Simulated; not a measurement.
Fr IV, 84 electrons, occupied as [Xe] 4f14 5d10 6s1.5 6p4 5f0.5 (fractional occupations, a model configuration).

All-electron calculation, Dirac Kohn-Sham, LDA (Slater exchange, VWN5 correlation), spin-unpolarised, spherical densities, finite nucleus; open shells are shared between the two j in proportion to 2j + 1; Fermi nuclear charge, rms radius 5.6951 fm. Program: a radial shooting solver on a logarithmic mesh with Libxc functionals.

Energy parts (eV):
part                       energy
total                  -661318.03
kinetic                 787026.97
electron-nucleus      -1685370.13
Hartree                 248433.81
exchange-correlation    -11408.68

Orbitals (lengths in bohr, moments of r in powers of bohr):
orbital      occ.  eigenvalue (eV)      <r^2>      <r>  small-component weight
1s1/2           2        -101054.0  0.0003062  0.01481                1.12e-01
2s1/2           2        -18495.41   0.004551  0.06152                2.61e-02
2p1/2           2        -17820.19   0.003167  0.05013                2.62e-02
2p3/2           4        -14914.42   0.004339  0.05968                2.26e-02
3s1/2           2        -4583.036    0.02944   0.1600                8.86e-03
3p1/2           2        -4273.007    0.02657   0.1507                8.82e-03
3p3/2           4        -3613.809    0.03279   0.1680                7.77e-03
3d3/2           4        -3106.058    0.02478   0.1453                7.67e-03
3d5/2           6        -2968.551    0.02645   0.1505                7.40e-03
4s1/2           2        -1129.606     0.1387   0.3503                3.14e-03
4p1/2           2        -991.9257     0.1393   0.3496                3.05e-03
4p3/2           4        -824.8942     0.1687   0.3853                2.64e-03
4d3/2           4        -600.9248     0.1712   0.3852                2.43e-03
4d5/2           6        -569.8316     0.1809   0.3962                2.33e-03
4f5/2           6        -276.6935     0.1839   0.3944                1.98e-03
4f7/2           8        -269.0662     0.1891   0.4001                1.94e-03
5s1/2           2        -249.4828     0.6294   0.7500                9.39e-04
5p1/2           2        -198.6542     0.6983   0.7880                8.49e-04
5p3/2           4        -162.5281     0.8527   0.8710                7.15e-04
5d3/2           4         -88.8771      1.168    1.012                5.29e-04
5d5/2           6         -83.8385      1.243    1.044                5.00e-04
5f5/2    0.214286         -17.2560      5.273    2.080                1.37e-04
5f7/2    0.285714         -16.9715      5.482    2.122                1.31e-04
6s1/2         1.5         -55.2934      3.243    1.705                2.10e-04
6p1/2     1.33333         -41.6515      4.115    1.917                1.65e-04
6p3/2     2.66667         -36.0170      5.057    2.127                1.36e-04
6d3/2           0         -20.0544      9.331    2.882                7.51e-05
6d5/2           0         -19.4998      9.811    2.956                7.20e-05
6f5/2           0          -8.0761      37.64    5.734                3.27e-05
6f7/2           0          -8.0135      38.35    5.787                3.22e-05
7s1/2           0         -19.3551      14.72    3.642                5.63e-05
7p1/2           0         -15.4358      19.23    4.157                4.55e-05
7p3/2           0         -14.0643      22.57    4.504                4.01e-05

The highest occupied level is 5f7/2 at -16.972 eV. The configuration is held as typed, so some empty levels lie below it. Summed over all electrons, <r^2> = 50.88 bohr^2, which gives a Langevin (diamagnetic) susceptibility term of -40.3 x 10^-6 cm^3/mol. The electron density at the nucleus is 4.069e+06 e/bohr^3. The density falls to 0.001 e/bohr^3 at r = 3.83 bohr.

Run on one thread of a shared host, so times are rough (Arm Neoverse N1): 0.29 s of CPU time, 0.29 s wall, 15 iterations on 2297 mesh points.
